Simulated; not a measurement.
## One reagent, a row of partners

Four-centre ligand exchange: H₂ meets different compounds of Si. Each row is one chosen step, not always the lowest open to these reactants.

Gas-phase electronic energies, without zero-point energy, by CCSD(T) at an estimated basis limit (MP2 extrapolated from triple and quadruple zeta, plus CCSD(T) − MP2 in triple zeta); the program, def2-TZVPP and QZVPP, frozen cores, on PBE0-D4/def2-TZVP structures. Extrapolation: Hartree–Fock as exp(−7.88 √X), correlation as X^−2.97. All energies, in kcal/mol, count from the separated reactants, without counterpoise correction; the start and end structures are the complexes reached by relaxing down from the saddle, and deeper ones may exist. Brackets give SMILES, or, where every atom is bracketed, only which atoms are joined. Steps whose reference was doubtful or whose search ended elsewhere are left out.

| reactants | products | broken | formed | start structure | saddle | end structure | saddle by PBE-D4/TZ |
| --- | --- | --- | --- | --- | --- | --- | --- |
| SiNH₃Cl₂ ([NH2][SiH]([Cl])[Cl]) + H₂ | SiH₂Cl₂ ([Cl][SiH2][Cl]) + NH₃ | H–H, N–Si | H–N, H–Si | -0.48 | 49.82 | 6.61 | 40.09 |
| SiHCl₃ ([Cl][SiH]([Cl])[Cl]) + H₂ | SiH₂Cl₂ ([Cl][SiH2][Cl]) + HCl | Cl–Si, H–H | Cl–H, H–Si | -0.49 | ? | 16.16 | 47.06 |
| CH₅ClSi ([CH3][SiH2][Cl]) + H₂ | CH₆Si ([CH3][SiH3]) + HCl | Cl–Si, H–H | Cl–H, H–Si | -0.64 | 54.50 | 18.05 | 45.79 |
| SiH₄O₂ ([OH][SiH2][OH]) + H₂ | SiH₄O ([OH][SiH3]) + H₂O | H–H, O–Si | H–O, H–Si | -0.55 | 56.57 | 18.60 | 46.56 |
| C₂H₇FSi (C[SiH](C)F) + H₂ | C₂H₈Si (C[SiH2]C) + HF | F–Si, H–H | F–H, H–Si | -0.49 | 61.00 | 27.10 | 50.25 |
| SiHF₃ ([F][SiH]([F])[F]) + H₂ | SiH₂F₂ ([F][SiH2][F]) + HF | F–Si, H–H | F–H, H–Si | -0.48 | 62.99 | 29.71 | 51.95 |

(1) Fit a straight line of the saddle against the PBE-D4 saddle to the 5 complete rows, and use it to predict the missing value.

(2) How do the PBE-D4 saddles lie against the coupled-cluster estimate?

No T1 diagnostic of these runs exceeds 0.013.

For scale, one of the runs: CCSD(T)/def2-TZVPP, 261 basis functions, launched by `dft run in.yaml --threads 4 --pin off --events-out ev --progress --plain --max-ram 9574MiB`. Time: 4.1 min of wall clock on 4 CPU threads of an AMD EPYC; the host was shared. Peak host memory: 6.3 GiB.

Results:

(1) Means: x̄ = 46.93, ȳ = 56.98. Σ(x − x̄)(y − ȳ) = 95.47 and Σ(x − x̄)² = 84.44, so the slope is 1.131 (correlation 0.99). For x = 47.06: y = 56.98 + 1.131 × (47.06 − (46.93)) = 57.13 kcal/mol. The calculation gives 56.92 kcal/mol, so the line misses by 0.21 kcal/mol.

Above its own start structure that saddle lies 57.40 kcal/mol.

(2) All lower, by 8.71 to 11.04 kcal/mol.
